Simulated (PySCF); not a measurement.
Species: C9H9 (doublet state).
Cartesian coordinates in Å at the GFN2-xTB level; atoms count from 1:
```
atom  x, y, z in Å
C1     0.500    0.832    0.996
C2     0.165    0.004   -0.003
C3    -1.142   -0.448   -0.485
C4    -2.272   -0.673    0.488
C5    -2.326    0.486   -0.449
C6     1.470   -0.427   -0.612
C7     2.538   -0.446    0.465
C8     1.981    0.862    0.942
C9     2.481    0.694   -0.461
H10   -0.106    1.371    1.694
H11   -1.080   -1.128   -1.327
H12   -2.072   -0.478    1.530
H13   -2.932   -1.509    0.316
H14   -2.162    1.474   -0.049
H15   -3.023    0.454   -1.273
H16    1.509   -1.107   -1.453
H17    3.289   -1.138    0.780
H18    3.173    1.184   -1.111
```

The hyperfine couplings belong to this conformer and change with its torsions.

As a line formula: `C1=C(C2CC2)[C@@H]2[C@@H]3[C]1[C@@H]32` [radical].

Computed, not measured: UKS B3LYP, pcH-1 on C H, non-relativistic, mean-field spin-orbit, GIAO in PySCF 2.14.0. Geometry: GFN2-xTB, one conformer, isolated molecule. The geometry wasn't refined by DFT: couplings that depend on bond lengths, twists or pyramidal angles can differ widely from those at the functional's own minimum. No stability test was run, so a lower SCF solution isn't excluded.

Task: Where do the isotropic ENDOR lines of C6, C2, C1, C3, C7/C9, H16, H17/H18, H10 and H11 fall at 345.0 mT, to first order?

Result: ν± = |νn ± a/2|, one line for each electron-spin manifold; νn = |g_N| × 7.62259 MHz/T × B.

```tsv
nuclei	isotope	g_N	νn (MHz)	a_iso (MHz)	lower line (MHz)	upper line (MHz)
C6	13C	1.4048	3.69	80.00	36.31	43.70
C2	13C	1.4048	3.69	41.49	17.05	24.44
C1	13C	1.4048	3.69	41.12	16.87	24.26
C3	13C	1.4048	3.69	5.44	0.97	6.42
C7/C9	13C	1.4048	3.69	-1.14	3.12	4.27
H16	1H	5.5857	14.69	55.15	12.89	42.27
H17/H18	1H	5.5857	14.69	8.49	10.45	18.93
H10	1H	5.5857	14.69	5.27	12.05	17.33
H11	1H	5.5857	14.69	5.15	12.11	17.27
```

The rows for 13C, of low natural abundance, apply to labelled samples.

Task: Which pairs are centred on the nuclear Larmor frequency, and which on half the coupling?

Result: Centred on νn, since |a| < 2νn: C3, C7/C9, H17/H18, H10 and H11. Centred on |a|/2 and split by 2νn: C6, C2, C1 and H16.

Task: At what field would the lower line of C3 fall to zero frequency?

Result: Where νn = |a|/2, that is B = 2.72 MHz/(1.4048 × 7.62259 MHz/T) = 254 mT, as far as first order holds there.

Class means assume fast exchange of nuclei equivalent by connectivity; if that motion is slow, each nucleus keeps its own coupling.

The largest Mulliken spin population is on C8 (+0.95). The angles at C8 add up to 281.5°, so it is pyramidal.

Time: 52 s wall (with the writing of density and orbital grids); peak memory 0.97 GiB. Hardware: AMD EPYC 9R45, one thread, shared host.
